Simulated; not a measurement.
Species: No98+. Configuration: [He] 2s2.

Method: non-relativistic Kohn-Sham, r2SCAN, spin-polarised, spherical densities, point nucleus; meta-GGA in the generalised Kohn-Sham scheme; relativity is left out, which matters for an element this heavy; computed with a radial shooting solver on a logarithmic mesh with Libxc functionals.

Energy parts (eV):
total: -349535.86
kinetic: 349532.51
electron-nucleus: -703394.30
Hartree: 6573.87
exchange-correlation: -2247.94

Orbitals (lengths in bohr, moments of r in powers of bohr; r(max) is where P^2 peaks):
orbital,occ.,eigenvalue (eV),<1/r>,<r^4>,r(max)
1s,2,-138131.1,101.6,2.126e-07,0.009830
2s,2,-33739.04,25.07,0.00002831,0.05199
2p,0,-33475.12,25.01,0.00001693,0.03999
3s,0,-14709.36,11.13,0.0006140,0.1302
3d,0,-14610.64,11.07,0.0002601,0.09033

The highest occupied level is 2s at -33739 eV. For comparison, the ionisation energy in NIST's Atomic Spectra Database is 42100 eV (theoretical). In exact Kohn-Sham theory the highest level is minus the ionisation energy, but local and semilocal functionals leave it too shallow, through self-interaction and a potential that decays too fast; potentials with the right tail come closer. The density falls to 0.001 e/bohr^3 at r = 0.23 bohr. Summed over all electrons, <r^2> = 0.008902 bohr^2, which gives a Langevin (diamagnetic) susceptibility term of -0.00705 x 10^-6 cm^3/mol.

Timing: the run behind this took 0.05 s (wall time) on one thread (processor not recorded).
